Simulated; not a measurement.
`[CH3][AlH][C](=N)Cl` + `C=O` → `N=C(Cl)C=O` + `[CH3][AlH2]`  (formal exchange of groups at a C–Al bond)

Gas-phase electronic energies from the program, PBE0-D4/def2-TZVP geometries. CCSD(T)/CBS adds triple-zeta CCSD(T) − MP2 to the extrapolated MP2 energy (def2 sets, frozen cores). This one scheme is used for every species. Functionals use def2-TZVPP. Each species was taken in one conformer, which may not be the lowest.

| species | ωB97M-V energy (Eh) |
| --- | --- |
| `[CH3][AlH][C](=N)Cl` | -836.56230 |
| `C=O` | -114.50859 |
| `N=C(Cl)C=O` | -667.57334 |
| `[CH3][AlH2]` | -283.49289 |

Q: Work out ΔE.

A: ΔE = (-667.57334) + (-283.49289) − (-836.56230) − (-114.50859) = 0.00466 Eh = +2.9 kcal/mol. CCSD(T)/CBS gives +3.4 kcal/mol.

Largest T1 diagnostic among the species: 0.015.

At CCSD(T), def2-SVP lies −4.4 kcal/mol from the extrapolated value and def2-TZVPP −0.9 kcal/mol. Leaving LDA and LC-ωPBE aside and taking each functional with its dispersion term where it has one, the values, not all of them listed here, spread over 4.1 kcal/mol, from B97M-V to ωB97M-V. LDA lies −2.7 kcal/mol from PBE without D4.

Wall-clock times of runs on species here (4 to 10 atoms): CCSD(T)/def2-SVP single point (4 runs), 0.3 to 4 s each; PBE0-D4/def2-TZVP vibrational analysis (4 runs), 4 s to 1.8 min each. They ran on 2 to 4 threads of Arm Neoverse V1 or Intel Xeon Platinum 8581C (where recorded). Some hosts were shared, and the program was a development build.
